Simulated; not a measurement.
Reactions of `O[SiH](Br)O[SiH3]`.

Program: an electronic-structure code. Geometries: PBE0-D4/def2-TZVP. ΔE: electronic, gas phase. CCSD(T)/CBS adds triple-zeta CCSD(T) − MP2 to the extrapolated MP2 energy (def2 sets, frozen cores). This one scheme is used for every species, atoms too. DFT in def2-TZVPP. B3LYP here is the variant with VWN-RPA as its local correlation; programs differ in this. No spin–orbit coupling; open shells (•) take unrestricted orbitals. Spin–orbit coupling would lower the free atoms: clearly for Br. def2 core potentials past Kr. Bonds to Br, In are less sure, by a few kJ/mol each and by 10 to 20 or more in all where they break to atoms, as the def2 sets lack core-valence functions. Scalar relativity is left out up to krypton. Each species was taken in one conformer, which may not be the lowest.

| reaction | B3LYP-D4 (eV) | CCSD(T)/CBS(def2) (eV) |
| --- | --- | --- |
| `O[SiH](Br)O[SiH3]` + `C[Si](F)(F)Cl` → `C[SiH](O)Br` + `F[Si](F)(Cl)O[SiH3]` | 0.11 | 0.10 |
| `O[SiH](Br)O[SiH3]` + `[OH][InH2]` → `[SiH3][O][InH2]` + `O[SiH](O)Br` | 0.00 | -0.02 |
| `O[SiH](Br)O[SiH3]` + `C=N` → `C=N[SiH](O)Br` + `O[SiH3]` | 0.85 | 0.87 |
| `O[SiH](Br)O[SiH3]` + CH₃OH → `CO[SiH](Br)O[SiH3]` + H₂O | -0.04 | -0.06 |
| `O[SiH](Br)O[SiH3]` + SiH₄ → `O[SiH]([SiH3])O[SiH3]` + HBr | 1.23 | 1.29 |
| `O[SiH](Br)O[SiH3]` + `CO[SiH](C)N` → `C[SiH](O)O[SiH3]` + `CO[SiH](N)Br` | -0.05 | -0.05 |
| `O[SiH](Br)O[SiH3]` → H₂O + `[SiH3]O[Si]Br` | 2.47 | 2.59 |
| `O[SiH](Br)O[SiH3]` + HCl → `O[SiH](Cl)Br` + `O[SiH3]` | 0.34 | 0.33 |
| `O[SiH](Br)O[SiH3]` → Br• + `O[SiH]O[SiH3]`• | 4.38 | 4.71 |
| `O[SiH](Br)O[SiH3]` + CH₄ → `C[SiH](O)O[SiH3]` + HBr | 1.10 | 1.11 |

Largest T1 diagnostic: 0.017, for `[OH][InH2]`.

Wall times of runs on species here (2 to 14 atoms): PBE0-D4/def2-TZVPP single point (24 runs), 0.2 to 10 s each on 2 to 4 threads, plus one NVIDIA H100 GPU for 3 of the runs; PBE0-D4/def2-TZVP vibrational analysis (19 runs), 0.8 s to 3 min each on 2 to 4 threads, plus one NVIDIA H100 GPU for one of the runs. They ran on various AMD EPYC, Arm Neoverse and Intel Xeon processors (where recorded). Some hosts and some GPUs were shared with other jobs. The program was a development build.
